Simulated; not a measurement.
C₂H₈BSb (`CB[CH2][SbH2]`), relaxed with RKS PBE-D4/def2-SVP from a rough embedded geometry. The force threshold is 0.03 eV/Å; the program also tests the step.

Total charge 0; spin multiplicity 1. Sb: def2 effective core potential.

Start:

```xyz
12

C     0.222    0.072   -1.727
B    -0.402   -0.387   -0.400
C    -0.601    0.643    0.761
Sb    0.497    0.143    2.533
H     1.190   -0.526   -1.947
H    -0.473   -0.152   -2.623
H     0.475    1.155   -1.775
H    -0.728   -1.469   -0.240
H    -0.344    1.671    0.444
H    -1.724    0.689    1.040
H     1.939   -0.258    1.537
H    -0.052   -1.581    2.397
```

```
        step  energy (eV)  largest force (eV/Å)  largest move (Å)
           1   -9410.9705                 1.735             0.000
           2   -9411.2281                 1.380             0.193
           3   -9411.3443                 0.365             0.133
           4   -9411.4031                 0.148             0.200
           5   -9411.4270                 0.240             0.190
           6   -9411.4357                 0.116             0.063
7 (rejected)   -9411.4096                 0.340             0.087
           8   -9411.4398                 0.057             0.043
           9   -9411.4419                 0.023             0.068
```

End:

```xyz
12

C     0.409   -0.010   -1.586
B    -0.552   -0.312   -0.376
C    -0.897    0.718    0.723
Sb    0.632    0.143    2.254
H     1.140   -0.826   -1.769
H    -0.229    0.009   -2.502
H     0.950    0.957   -1.537
H    -1.076   -1.417   -0.305
H    -0.688    1.789    0.529
H    -1.848    0.592    1.277
H     1.907   -0.095    1.100
H     0.252   -1.548    2.191
```

It took 9 s on 4 threads of an Intel Xeon Platinum 8488C on a shared host, with 0.17 GiB of host memory at the peak.
